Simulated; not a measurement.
All-electron atom: Tb III in [Kr] 4d10 4f9.25 5s2 5p5.75 (fractional occupations, a model configuration).

Method: scalar-relativistic Kohn-Sham, PBE, spin-polarised, spherical densities, point nucleus; open shells are filled with parallel spins first (spin-orbit coupling, left out, can overturn this in heavy ions); computed with a radial shooting solver on a logarithmic mesh with Libxc functionals.

Energy parts (eV):
part                      energy
total                 -318597.53
kinetic                342937.73
electron-nucleus      -777840.44
Hartree                123266.10
exchange-correlation    -6960.93

Orbitals (lengths in bohr, moments of r in powers of bohr; r(90%) holds 90 % of the orbital's charge):
orbital  occ.  eigenvalue (eV)  r(90%)      <r^4>
1s up       1        -51875.15  0.0389  1.063e-06
1s down     1        -51875.13  0.0389  1.063e-06
2s up       1        -8609.623   0.142  0.0001681
2s down     1        -8609.582   0.142  0.0001681
2p up       3        -7651.244   0.132  0.0001261
2p down     3        -7651.207   0.132  0.0001261
3s up       1        -1919.818   0.351   0.006469
3s down     1        -1918.077   0.351   0.006453
3p up       3        -1624.309   0.356   0.006796
3p down     3        -1622.572   0.356   0.006776
3d up       5        -1239.358   0.337   0.005402
3d down     5        -1238.028   0.337   0.005379
4s up       1        -391.9449   0.778     0.1596
4s down     1        -387.9569   0.778     0.1597
4p up       3        -294.7251   0.835     0.2105
4p down     3        -290.7670   0.835     0.2107
4d up       5        -161.3616   0.939     0.3352
4d down     5        -157.4332   0.940     0.3377
5s up       1         -62.1569    1.91      5.751
5s down     1         -59.8621    1.93      6.049
5p up       3         -39.2894    2.28      11.70
5p down  2.75         -37.5484    2.32      12.61
4f up       7         -17.5679    1.56      3.573
4f down  2.25         -14.1165    1.68      5.460

The highest occupied level is 4f down at -14.117 eV. Summed over all electrons, <r^2> = 38.86 bohr^2, which gives a Langevin (diamagnetic) susceptibility term of -30.8 x 10^-6 cm^3/mol. The density falls to 0.001 e/bohr^3 at r = 3.44 bohr.

Time and hardware: the calculation behind this needed 0.38 s (wall time) on one thread (processor not recorded).
